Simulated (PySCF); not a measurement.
Job file and geometry (Å, from GFN2-xTB) of an NMR shielding run on `CC#C[Si]1(B(C)C)CC1`, C7H13BSi, PySCF 2.14.0, density-fitted response routines, GIAO PBE0/pcSseg-1 NMR shielding, non-relativistic, gas phase; density fitting, a coarse starting grid and PySCF grid level 2 are the driver's defaults:

```
$ OMP_NUM_THREADS=1 python probes_run.py task.json out

{"job": {"kind": "nmr", "xc": "PBE0", "basis": "pcSseg-1"}, "charge": 0, "multiplicity": 1}
C      4.135642     0.513228     0.790959
C      2.714292     0.497888     0.521631
C      1.528956     0.506112     0.296927
Si    -0.284332     0.432799    -0.054767
B     -1.282709    -1.183632    -0.325053
C     -0.532832    -2.573584    -0.308734
C     -2.845592    -1.162438    -0.551803
C     -0.812091     2.098760    -0.838898
C     -1.090810     2.026362     0.638269
H      4.651078     1.117623     0.044327
H      4.324653     0.934828     1.778333
H      4.532239    -0.501705     0.758543
H     -1.189146    -3.441849    -0.286094
H      0.163269    -2.656283     0.525874
H      0.082976    -2.662915    -1.205836
H     -3.338833    -1.438137     0.382918
H     -3.174472    -1.896496    -1.286812
H     -3.248110    -0.193752    -0.842155
H     -0.044344     2.791549    -1.147420
H     -1.671903     2.128026    -1.492537
H     -0.498471     2.673283     1.267105
H     -2.129870     2.009718     0.933588
```

Task: What does the program print?

Result: 
```
coarse grid: 18376 points
cycle   1  E = -588.1349043382  dE =  9.035e-01  |g| = 6.197e-01  |ddm| = 4.427e+00
cycle   2  E = -588.0937222488  dE =  4.118e-02  |g| = 7.313e-01  |ddm| = 1.461e+00
cycle   3  E = -588.2316773489  dE = -1.380e-01  |g| = 1.656e-01  |ddm| = 8.659e-01
cycle   4  E = -588.2388384758  dE = -7.161e-03  |g| = 4.726e-02  |ddm| = 1.922e-01
cycle   5  E = -588.2392227684  dE = -3.843e-04  |g| = 2.539e-02  |ddm| = 5.433e-02
cycle   6  E = -588.2394031110  dE = -1.803e-04  |g| = 4.454e-03  |ddm| = 3.050e-02
cycle   7  E = -588.2394081728  dE = -5.062e-06  |g| = 9.620e-04  |ddm| = 4.735e-03
final grid: 171432 points
cycle   8  E = -588.2911914044  dE = -4.772e-05  |g| = 9.393e-03  |ddm| = 4.625e-02
cycle   9  E = -588.2911837732  dE =  7.631e-06  |g| = 1.088e-02  |ddm| = 1.651e-02
cycle  10  E = -588.2912135322  dE = -2.976e-05  |g| = 1.517e-03  |ddm| = 9.791e-03
cycle  11  E = -588.2912142111  dE = -6.789e-07  |g| = 3.271e-04  |ddm| = 2.123e-03
cycle  12  E = -588.2912142293  dE = -1.824e-08  |g| = 1.862e-04  |ddm| = 3.491e-04
cycle  13  E = -588.2912142377  dE = -8.358e-09  |g| = 5.441e-05  |ddm| = 1.946e-04
cycle  14  E = -588.2912142384  dE = -7.631e-10  |g| = 1.053e-05  |ddm| = 6.570e-05
converged SCF energy = -588.2912142384

GIAO shielding tensors (ppm)
atom      isotropic    diamagn.    paramagn.     s11        s22        s33       span
  0 C      180.943     251.744     -70.801    172.075    172.407    198.345     26.270
  1 C       80.699     277.684    -196.984    -20.252    -19.669    282.019    302.271
  2 C      101.944     258.098    -156.154     14.714     19.512    271.606    256.892
  3 Si     518.740     887.262    -368.522    364.841    403.956    787.424    422.584
  4 B       -7.933     195.183    -203.116   -103.106    -48.826    128.131    231.237
  5 C      162.655     254.194     -91.539    127.736    176.880    183.350     55.614
  6 C      168.827     253.042     -84.215    143.983    177.028    185.470     41.487
  7 C      173.323     258.177     -84.854    153.976    177.066    188.927     34.951
  8 C      173.913     258.257     -84.344    155.190    177.366    189.184     33.994
  9 H       29.722      27.521       2.201     24.438     28.060     36.667     12.229
 10 H       29.723      27.670       2.052     24.448     28.044     36.676     12.228
 11 H       29.670      29.054       0.617     24.396     28.249     36.366     11.970
 12 H       30.212      30.490      -0.279     26.636     29.137     34.862      8.227
 13 H       29.708      33.171      -3.463     25.388     30.304     33.434      8.046
 14 H       30.422      32.035      -1.613     26.183     29.917     35.167      8.984
 15 H       30.970      30.001       0.968     26.939     29.294     36.676      9.737
 16 H       30.483      29.698       0.785     26.624     28.950     35.874      9.250
 17 H       30.594      32.677      -2.083     25.344     32.356     34.082      8.739
 18 H       30.479      32.641      -2.162     25.461     26.985     38.990     13.529
 19 H       30.645      32.862      -2.217     25.693     26.820     39.421     13.728
 20 H       30.508      32.704      -2.196     25.475     26.989     39.059     13.584
 21 H       30.611      33.022      -2.410     25.609     26.875     39.349     13.740
```

Size and cost of the density-fitted run: 225 basis functions, 110 s wall time on 1 thread of an Arm Neoverse N1, shared host; peak memory 1.1 GiB.
